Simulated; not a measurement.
Polarisability of the plutonium ion Pu8+, [Hg] 5f3 6p3, at imaginary frequency. Calculated with a radial shooting solver on a logarithmic mesh with Libxc functionals: scalar-relativistic Kohn-Sham, LB94 model potential, spin-unpolarised, spherical densities, finite nucleus; Fermi nuclear charge, rms radius 5.8948 fm. Response by self-consistent Sternheimer equations with the Hartree and adiabatic LDA kernel, the relativistic mass of each level held fixed and spin-orbit coupling left out.

| w (hartree) | alpha1(iw) (bohr^3) |
|---|---|
| 0.00266 | 3.312 |
| 0.0143 | 3.312 |
| 0.0360 | 3.311 |
| 0.0697 | 3.306 |
| 0.118 | 3.294 |
| 0.186 | 3.267 |
| 0.280 | 3.211 |
| 0.413 | 3.104 |
| 0.605 | 2.907 |
| 0.892 | 2.574 |
| 1.35 | 2.079 |
| 2.12 | 1.468 |
| 3.59 | 0.8596 |
| 6.94 | 0.3698 |
| 17.5 | 0.09180 |

Static values: alpha1 = 3.312 bohr^3 (0.4909 angstrom^3; uncoupled 5.705).

Timing: the calculation behind this needed 0.76 s of wall time on one thread (processor not recorded).
